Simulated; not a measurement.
The numbers below are computed, except where a source is named.
The einsteinium ion Es+, 98 electrons, occupied as [Rn] 5f11 7s1 (the NIST ground configuration).

Code: a radial shooting solver on a logarithmic mesh with Libxc functionals. Model: scalar-relativistic Kohn-Sham, LB94 model potential, spin-polarised, spherical densities, finite nucleus; open shells are filled with parallel spins first (spin-orbit coupling, left out, can overturn this in heavy ions); Fermi nuclear charge, rms radius 5.85 fm (estimated from 0.836 A^(1/3) + 0.57 fm).

Energy parts (hartree):
| part | energy |
|---|---|
| kinetic | 41170.6358 |
| electron-nucleus | -86882.1141 |
| Hartree | 12456.3045 |
(The LB94 potential has no energy functional, so no total or exchange-correlation energy is given.)

Orbitals (lengths in bohr, moments of r in powers of bohr; <r^-3> diverges for s and p1/2):
| orbital | occ. | eigenvalue (hartree) | <r^4> | <1/r> | <r^-3> |
|---|---|---|---|---|---|
| 1s up | 1 | -5123.413 | 1.304e-07 | 141.0 | - |
| 1s down | 1 | -5123.413 | 1.304e-07 | 141.0 | - |
| 2s up | 1 | -987.1749 | 0.00001717 | 33.30 | - |
| 2s down | 1 | -987.1752 | 0.00001717 | 33.30 | - |
| 2p up | 3 | -797.4616 | 0.00001695 | 26.60 | 65710 |
| 2p down | 3 | -797.4619 | 0.00001695 | 26.60 | 65710 |
| 3s up | 1 | -255.5560 | 0.0006036 | 12.17 | - |
| 3s down | 1 | -255.5518 | 0.0006035 | 12.17 | - |
| 3p up | 3 | -203.7969 | 0.0007641 | 10.32 | 16400 |
| 3p down | 3 | -203.7914 | 0.0007640 | 10.32 | 16400 |
| 3d up | 5 | -163.7760 | 0.0005966 | 9.490 | 1695 |
| 3d down | 5 | -163.7724 | 0.0005965 | 9.491 | 1695 |
| 4s up | 1 | -68.17903 | 0.01181 | 5.324 | - |
| 4s down | 1 | -68.16712 | 0.01182 | 5.323 | - |
| 4p up | 3 | -51.38038 | 0.01703 | 4.587 | 4454 |
| 4p down | 3 | -51.37250 | 0.01704 | 4.586 | 4452 |
| 4d up | 5 | -36.16071 | 0.02087 | 4.144 | 426.6 |
| 4d down | 5 | -36.15388 | 0.02089 | 4.143 | 426.4 |
| 4f up | 7 | -20.65931 | 0.02132 | 3.813 | 98.62 |
| 4f down | 7 | -20.64995 | 0.02134 | 3.813 | 98.57 |
| 5s up | 1 | -15.92516 | 0.1926 | 2.479 | - |
| 5s down | 1 | -15.92088 | 0.1920 | 2.481 | - |
| 5p up | 3 | -10.50918 | 0.3287 | 2.100 | 1153 |
| 5p down | 3 | -10.49549 | 0.3270 | 2.103 | 1157 |
| 5d up | 5 | -5.33725 | 0.6401 | 1.758 | 91.61 |
| 5d down | 5 | -5.31251 | 0.6351 | 1.762 | 92.15 |
| 5f up | 7 | -0.67266 | 5.579 | 1.186 | 10.68 |
| 5f down | 4 | -0.63683 | 6.291 | 1.181 | 10.67 |
| 6s up | 1 | -2.65517 | 4.673 | 1.050 | - |
| 6s down | 1 | -2.60838 | 4.768 | 1.047 | - |
| 6p up | 3 | -1.39823 | 12.91 | 0.8036 | 174.5 |
| 6p down | 3 | -1.36615 | 13.85 | 0.7927 | 168.8 |
| 7s up | 1 | -0.52076 | 219.5 | 0.3810 | - |
| 7s down | 0 | -0.54628 | 210.4 | 0.3804 | - |

The highest occupied level is 7s up at -14.171 eV. The configuration is held as typed, so some empty levels lie below it. Summed over all electrons, <r^2> = 65.24 bohr^2, which gives a Langevin (diamagnetic) susceptibility term of -51.7 x 10^-6 cm^3/mol. The density falls to 0.001 e/bohr^3 at r = 4.26 bohr. The spin density at the nucleus is 375.4 e/bohr^3 (1s 1.6, 2s 1.3, 3s -10.9, 4s 18.9, 5s -29.1, 6s 14.0, 7s 379.7). The electron density at the nucleus is 1.258e+07 e/bohr^3 (large components only).

The calculation behind this took 0.44 s of wall time on one thread (processor not recorded).
